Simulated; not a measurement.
Species: Rb+. Configuration: [Kr].

Method: scalar-relativistic Kohn-Sham, XLYP, spin-polarised, spherical densities, point nucleus; computed with a radial shooting solver on a logarithmic mesh with Libxc functionals.

Energy parts (hartree):
part                       energy
total                 -2981.87821
kinetic                3054.10008
electron-nucleus      -7177.74295
Hartree                1243.15856
exchange-correlation   -101.39391

Orbitals (lengths in bohr, moments of r in powers of bohr):
| orbital | occ. | eigenvalue (hartree) | <1/r> |
|---|---|---|---|
| 1s | 2 | -552.8869 | 37.88 |
| 2s | 2 | -74.03631 | 8.433 |
| 2p | 6 | -65.66412 | 8.241 |
| 3s | 2 | -11.15450 | 2.808 |
| 3p | 6 | -8.47061 | 2.654 |
| 3d | 10 | -4.03035 | 2.390 |
| 4s | 2 | -1.37876 | 0.9236 |
| 4p | 6 | -0.79026 | 0.7721 |

The highest occupied level is 4p at -21.504 eV. For comparison, the ionisation energy in NIST's Atomic Spectra Database is 27.290 eV (measured). In exact Kohn-Sham theory the highest level is minus the ionisation energy, but local and semilocal functionals leave it too shallow, through self-interaction and a potential that decays too fast; potentials with the right tail come closer. Summed over all electrons, <r^2> = 31.53 bohr^2, which gives a Langevin (diamagnetic) susceptibility term of -25 x 10^-6 cm^3/mol. The density falls to 0.001 e/bohr^3 at r = 3.66 bohr.

The run behind this took 0.27 s of wall time on one thread (processor not recorded).
